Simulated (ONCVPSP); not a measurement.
# PBE ONCV dataset for Pb, fully relativistic all-electron reference.

The input file (ONCVPSP 4.0.1):

```
# ATOM AND REFERENCE CONFIGURATION
# atsym  z   nc   nv     iexc    psfile
  Pb 82.00   10    5        4      upf
#
#   n    l    f
    1    0    2.00
    2    0    2.00
    2    1    6.00
    3    0    2.00
    3    1    6.00
    3    2   10.00
    4    0    2.00
    4    1    6.00
    4    2   10.00
    4    3   14.00
    5    0    2.00
    5    1    6.00
    5    2   10.00
    6    0    2.00
    6    1    2.00
#
# PSEUDOPOTENTIAL AND OPTIMIZATION
# lmax
    2
#
#   l,   rc,      ep,       ncon, nbas, qcut
    0    1.20    0.00    5    9    8.50
    1    0.40    0.00    4    9   38.10
    2    2.05    0.00    3    8    7.30
#
# LOCAL POTENTIAL
# lloc, lpopt,  rc(5),   dvloc0
    4    5    0.35   -1.00
#
# VANDERBILT-KLEINMAN-BYLANDER PROJECTORs
# l, nproj, debl
    0    2    1.60
    1    2    3.50
    2    2    2.20
#
# MODEL CORE CHARGE
# icmod, fcfact, rcfact
    3    2.25    1.70
#
# LOG DERIVATIVE ANALYSIS
# epsh1, epsh2, depsh
   -7.00    5.00    0.04
#
# OUTPUT GRID
# rlmax, drl
    6.00    0.01
#
# TEST CONFIGURATIONS
# ncnf
    4
# nvcnf
#   n    l    f
    5
    5    0    2.00
    5    1    6.00
    5    2   10.00
    6    0    2.00
    6    1    1.00
#
    5
    5    0    2.00
    5    1    6.00
    5    2   10.00
    6    0    2.00
    6    1    0.00
#
    5
    5    0    2.00
    5    1    6.00
    5    2   10.00
    6    0    1.00
    6    1    0.00
#
    5
    5    0    2.00
    5    1    6.00
    5    2    9.00
    6    0    2.00
    6    1    2.00
#
```

Command:

```bash
oncvpspr.x < Pb.dat > Pb.out
```

Resulting log (shortened: citation, most of the input echo, consistency checks and plot data are left out):

```
[... start of the log left out ...]
    Residual kinetic energy error=  3.91D-06 Ha

    Energy error per electron        Cutoff
         Ha          eV             Ha
         0.01000     0.27211       15.81
         0.00100     0.02721       19.89
         0.00010     0.00272       22.95
         0.00001     0.00027       26.10

Construct Vanderbilt / Kleinmman-Bylander projectors

B matrix Hermiticity error, ll=  0  kap= -1
   1   2    1.2202D-03

  Orthonormal projector coefficients  5.7319E+01  4.2110E+00

B matrix Hermiticity error, ll=  1  kap= -2
   1   2    3.3592D-04

  Orthonormal projector coefficients -1.3410E+02  8.7861E+01

B matrix Hermiticity error, ll=  1  kap=  1
   1   2    5.5814D-04

  Orthonormal projector coefficients -1.4563E+02  8.2021E+01

B matrix Hermiticity error, ll=  2  kap= -3
   1   2   -2.7987D-04

  Orthonormal projector coefficients  1.6631E+01 -2.9083E+00

B matrix Hermiticity error, ll=  2  kap=  2
   1   2   -2.9954D-04

  Orthonormal projector coefficients  1.8526E+01 -2.2197E+00
oncvpsp_r: lschvkbb convergence ERROR, n= 2  l= 1
```

The run stopped because the bound-state solver with the separable projectors failed.

The run took about 5.3 s on one core of a shared server CPU.
